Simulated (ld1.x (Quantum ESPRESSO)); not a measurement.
## Logarithmic derivatives: Ra (Z = 88), TM

Ra, norm-conserving Troullier–Martins (Kleinman–Bylander form), made with ld1.x (Quantum ESPRESSO) 7.5 (PBEsol, scalar-relativistic). Core [Xe] 4f14 5d10 6s2, reference 6p6 6d0 7s0 7p0 (charge +2). Waves: 7s (bound, empty): rc 3.40 bohr; 6p (bound): rc 1.95 bohr; 6d (bound, empty): rc 2.75 bohr. Local part: all-electron potential smoothed inside 1.80 bohr (lloc = -1). Core correction: none.

The phase is arctan(r·u′/u) with u = r·R(r), unwrapped; energies in Ry, scanned from -4 to 5 Ry. A pole is an energy at which the radial function vanishes at the test radius. The pseudo phase is shifted by a multiple of π to meet the all-electron one at the reference energy, and phase errors are pseudo minus all-electron; the curves can meet again beyond the range given. Levels narrower than the energy grid can be missing from the lists of poles.

Q: For each channel, where are the poles, and over which energies does the pseudopotential scatter like the atom?

A:

```
channel  radius (bohr)  reference energy (Ry)  poles, all-electron      poles, pseudo  unbroken range about the reference energy with phases within 0.05 rad  phase error 1 Ry above the reference energy (rad)
      s           3.68                  -0.92          -3.45, 0.56  -1.20, 0.64, 4.99                                                            -1.1 to 2.2                                             +0.016
      p           3.68                  -2.11          -2.00, 1.76  -2.00, 0.84, 2.60                                                             below -0.6                                             -0.006
      d           3.68                  -0.85          -0.28, 3.69        -0.29, 2.23                                                              below 0.6                                             -0.012
```

Note: ghost states, extra bound levels that the all-electron valence spectrum of the same l lacks: s at -130.3 eV, s at -16.5 eV. A true bound ghost makes a file unfit for plane-wave use.

Phases in the d channel:

| E (Ry) | all-electron | pseudo |
| --- | --- | --- |
| -4.00 | 1.414 | 1.414 |
| -3.76 | 1.407 | 1.407 |
| -3.52 | 1.400 | 1.399 |
| -3.28 | 1.391 | 1.390 |
| -3.04 | 1.380 | 1.379 |
| -2.80 | 1.367 | 1.366 |
| -2.56 | 1.350 | 1.350 |
| -2.32 | 1.329 | 1.329 |
| -2.08 | 1.300 | 1.300 |
| -1.84 | 1.258 | 1.257 |
| -1.60 | 1.187 | 1.186 |
| -1.36 | 1.041 | 1.039 |
| -1.12 | 0.582 | 0.580 |
| -0.88 | -0.778 | -0.778 |
| -0.64 | -1.347 | -1.348 |
| -0.40 | -1.521 | -1.524 |
| -0.16 | -1.611 | -1.616 |
| 0.08 | -1.675 | -1.685 |
| 0.32 | -1.734 | -1.754 |
| 0.56 | -1.802 | -1.845 |
| 0.80 | -1.898 | -2.011 |
| 1.04 | -2.068 | -2.493 |
| 1.28 | -2.469 | -3.799 |
| 1.52 | -3.412 | -4.369 |
| 1.76 | -4.108 | -4.552 |
| 2.00 | -4.369 | -4.646 |
| 2.24 | -4.490 | -4.714 |
| 2.48 | -4.561 | -4.777 |
| 2.72 | -4.608 | -4.854 |
| 2.96 | -4.642 | -4.993 |
| 3.20 | -4.669 | -5.437 |
| 3.44 | -4.692 | -6.995 |
| 3.68 | -4.712 | -7.516 |
| 3.92 | -4.730 | -7.659 |
| 4.16 | -4.748 | -7.726 |
| 4.40 | -4.766 | -7.768 |
| 4.64 | -4.786 | -7.797 |
| 4.88 | -4.808 | -7.819 |

Run time: the run behind this took 4.8 s of wall time on one thread (processor not recorded).
